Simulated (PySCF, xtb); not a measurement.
ethylene glycol cation (C2H6O2), SMILES C(CO)O (connectivity only; charge and spin as stated), charge +1, multiplicity 2. One conformer was computed; it need not be the lowest.

Harmonic wavenumbers (cm⁻¹) from GFN2-xTB (xtb) at its own minimum, in rising order: 96, 293, 387, 462, 627, 693, 903, 927, 1023, 1091, 1107, 1121, 1177, 1216, 1260, 1282, 1297, 1348, 2656, 2746, 2747, 2809, 3262, 3467.

Q: What does PBE0-D3(BJ)/def2-SVP in PySCF give at its own minimum? (The exact figures need the calculation; the answer reports its results.)

A: 21, 292, 304, 633, 698, 711, 894, 987, 1047, 1052, 1118, 1185, 1200, 1224, 1314, 1351, 1420, 1425, 2794, 2848, 2972, 3023, 3197, 3831. Paired by order, the mean absolute difference is 87 cm⁻¹ and the zero-point energies are 48.6 and 50.8 kcal/mol.
